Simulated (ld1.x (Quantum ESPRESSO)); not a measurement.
Building the TM potential for lawrencium (Lr) (revPBE, scalar-relativistic).

Lr, norm-conserving Troullier–Martins (Kleinman–Bylander form), made with ld1.x (Quantum ESPRESSO) 7.5 (revPBE, scalar-relativistic). Core [Xe] 4f14 5d10 5f14, reference 6s2 6p6 6d1 7s0.5 7p0 (charge +1.5). Waves: 6s (bound): rc 1.35 bohr; 6d (bound): rc 2.25 bohr; 6p (bound): rc 1.50 bohr. Local part: the p channel. Core correction: none.

Occupied shells without a wave of their own: 7s. They enter only through the test configuration that unscreens the potential.

Calculated quality:

| Quantity | Value |
| --- | --- |
| Cutoffs needed | 90 Ry and 160 Ry (the cutoffs (Ry, on a coarse ladder) from which the occupation-weighted sum of valence levels, in a spherical-Bessel basis at the reference potential, stays within 10 and 1 mRy of its value at 400 Ry) |
| Ghost test | no extra level below or beside the all-electron valence levels (s, d, p, f tested) (spherical-Bessel basis up to 400 Ry, 20 bohr box) |
| Configuration tests | 1 of 7 tests not solved or not reliable; not counted: 6s2 6p6 6d0 7s2 7p1 (solver errors, printed error -36.8 eV) |

Generation and tests took about 3.5 s on one core of a shared server CPU.
